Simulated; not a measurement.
Results of a calculation; reference values are marked as such.
The lawrencium ion Lr3+, configuration [Rn] 5f13.75 7s0.25 (fractional occupations, a model configuration).

Level of theory: scalar-relativistic Kohn-Sham, OLYP, spin-unpolarised, spherical densities, finite nucleus; Fermi nuclear charge, rms radius 5.95 fm (estimated from 0.836 A^(1/3) + 0.57 fm) (a radial shooting solver on a logarithmic mesh with Libxc functionals).

Energy parts (hartree):
total: -37501.8701
kinetic: 46612.9556
electron-nucleus: -97148.6667
Hartree: 13626.9749
exchange-correlation: -593.1340

Orbitals (lengths in bohr, moments of r in powers of bohr; <r^-3> diverges for s and p1/2; r(90%) holds 90 % of the orbital's charge):
orbital,occ.,eigenvalue (hartree),<1/r>,<r^-3>,r(90%)
1s,2,-5650.496,153.0,-,0.0215
2s,2,-1106.912,36.14,-,0.0753
2p,6,-877.1651,27.99,78100,0.0761
3s,2,-290.0291,13.14,-,0.183
3p,6,-227.8155,10.90,19830,0.196
3d,10,-183.0853,9.955,1958,0.186
4s,2,-79.30366,5.764,-,0.380
4p,6,-59.07599,4.890,5533,0.420
4d,10,-42.02281,4.405,508.6,0.443
4f,14,-25.10481,4.064,118.3,0.443
5s,2,-19.34229,2.689,-,0.753
5p,6,-12.78599,2.262,1468,0.865
5d,10,-6.85444,1.906,114.3,1.02
5f,13.75,-1.46053,1.364,15.09,1.53
6s,2,-3.61911,1.144,-,1.65
6p,6,-2.08739,0.8790,228.8,2.12
7s,0.25,-0.96219,0.4371,-,4.07

The highest occupied level is 7s at -26.183 eV. The electron density at the nucleus is 1.783e+07 e/bohr^3 (large components only). Summed over all electrons, <r^2> = 47.68 bohr^2, which gives a Langevin (diamagnetic) susceptibility term of -37.8 x 10^-6 cm^3/mol. The density falls to 0.001 e/bohr^3 at r = 3.41 bohr.

Cost: the calculation behind this took 0.18 s of wall time on one thread (processor not recorded).
